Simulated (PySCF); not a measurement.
Stepwise substitution at one centre (In OCH3-N(CH3)2). Isolated molecules, 0 K electronic values unless said otherwise. One relaxed conformer stands for each flexible species; it need not be the lowest. Strings in code marks are SMILES.

The S1 excitation (TDA) from two functionals at the same geometries (PBE0-D4/def2-SVP), both in PySCF: PBE-D3(BJ)/def2-TZVP and PBE0-D4/def2-TZVP. Excitations are Tamm–Dancoff values on a coarser integration grid. The basis has no diffuse functions, so Rydberg states are missing or too high.

```json
[
 {"species": "0 of 3 OCH3 replaced by N(CH3)2 (`C[O][In]([O]C)[O]C`)", "PBE0-D4/def2-TZVP (eV)": "4.13"},
 {"species": "1 of 3 OCH3 replaced by N(CH3)2 (`C[O][In]([O]C)[N](C)C`)", "PBE0-D4/def2-TZVP (eV)": "3.38"},
 {"species": "2 of 3 OCH3 replaced by N(CH3)2 (`[In]([N](C)C)([O]C)[N](C)C`)", "PBE0-D4/def2-TZVP (eV)": "3.41"},
 {"species": "3 of 3 OCH3 replaced by N(CH3)2 (`C[N](C)[In]([N](C)C)[N](C)C`)", "PBE0-D4/def2-TZVP (eV)": "3.63"}
]
```

Question: What does PBE-D3(BJ)/def2-TZVP give for each?

Answer: 
- 0 of 3 OCH3 replaced by N(CH3)2 (`C[O][In]([O]C)[O]C`): 3.30
- 1 of 3 OCH3 replaced by N(CH3)2 (`C[O][In]([O]C)[N](C)C`): 2.69
- 2 of 3 OCH3 replaced by N(CH3)2 (`[In]([N](C)C)([O]C)[N](C)C`): 2.74
- 3 of 3 OCH3 replaced by N(CH3)2 (`C[N](C)[In]([N](C)C)[N](C)C`): 2.94
Over these rows, drawn at random from the members with no instability flagged (it was tested for open shells, ions and some series alone), PBE minus PBE0-D4: mean -0.72 eV, from -0.83 eV to -0.67 eV.
